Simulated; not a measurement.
Results of a calculation; reference values are marked as such.
The protactinium ion Pa+, configuration [Rn] 5f1.5 7s2 7p0.5 (fractional occupations, a model configuration). Level of theory: non-relativistic Kohn-Sham, PBE, spin-unpolarised, spherical densities, point nucleus; relativity is left out, which matters for an element this heavy (a radial shooting solver on a logarithmic mesh with Libxc functionals).

Normalised radial functions P(r) = r R(r), r in bohr:

r	5d	6p
0.0007645	0.0000	0.0004
0.001053	0.0000	0.0008
0.001462	0.0000	0.0016
0.002013	0.0001	0.0029
0.002794	0.0002	0.0053
0.003848	0.0005	0.0097
0.005341	0.0014	0.0174
0.007356	0.0033	0.0299
0.01021	0.0082	0.0504
0.01406	0.0191	0.0793
0.01952	0.0433	0.1164
0.02688	0.0908	0.1497
0.03732	0.1779	0.1562
0.05139	0.3042	0.1013
0.07134	0.4392	-0.0341
0.09825	0.4685	-0.1846
0.1364	0.2387	-0.2011
0.1878	-0.2499	0.0205
0.2607	-0.6655	0.2912
0.3591	-0.4706	0.1998
0.4984	0.3718	-0.2595
0.6864	1.1205	-0.4580
0.9529	1.1490	0.0121
1.312	0.6524	0.6688
1.822	0.2081	0.8631
2.509	0.0359	0.5555
3.482	0.0026	0.1966
4.796	0.0001	0.0384
6.657	0.0000	0.0031
9.168	0.0000	0.0001
12.73	0.0000	0.0000

5d: eigenvalue -111.64 eV, 2 radial nodes at r = 0.162, 0.438 bohr, <r> = 0.899 bohr, 90 % of the charge inside 1.31 bohr. 6p: eigenvalue -31.697 eV, 4 radial nodes at r = 0.0665, 0.184, 0.419, 0.948 bohr, <r> = 1.88 bohr, 90 % of the charge inside 2.69 bohr.

The calculation behind this took 0.13 s of wall time on one thread (processor not recorded).
